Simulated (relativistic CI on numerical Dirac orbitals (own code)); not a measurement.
# Radial parameters of Cf37+

Computed by Dirac-Coulomb-Breit CI, orbitals from a KLI potential per configuration, model QED (radiative potential, 1s self-energy scaled to tabulated hydrogen-like ionisation energies), unscaled Slater integrals (own radial code, finite nucleus).

Slater integrals F^k, G^k are unscaled and averaged over j, outside the closed core [Kr]; ζ comes from projecting the Hamiltonian with its Breit term on Σ l·s of the shell.

- 4d10 4f14 5p: ζ(5p) = 606390 cm⁻¹; <r>(5p) = 0.5802, <r^2>(5p) = 0.3772 (bohr units).
- 4d10 4f14 5d: ζ(5d) = 66855 cm⁻¹; <r>(5d) = 0.6211, <r^2>(5d) = 0.4343 (bohr units).
- 4d10 4f13 5s2: ζ(4f) = 38948 cm⁻¹; <r>(4f) = 0.3006, <r^2>(4f) = 0.1038 (bohr units).

Averages of the first 10 configurations, taken without configuration mixing, which lowers the lowest level and can move excited configurations by several eV; other configurations of the list can lie among them:

```tsv
Configuration	Parity	States	Average energy above the lowest level (eV)
4d10 4f14 5s	even	2	0.2
4d10 4f14 5p	odd	6	156.8
4d10 4f14 5d	even	10	332.4
4d10 4f13 5s2	odd	14	235.1
4d10 4f14 5f	odd	14	496.8
4d10 4f12 5s 5p2	even	2730	790.0
4d10 4f13 5s 5p	even	168	387.9
4d10 4f14 5g	even	18	639.8
4d10 4f13 5p2	odd	210	548.7
4d10 4f12 5s2 5p	odd	546	633.0
```

Cost: the run behind this took 1.3 s on one thread (processor not recorded).
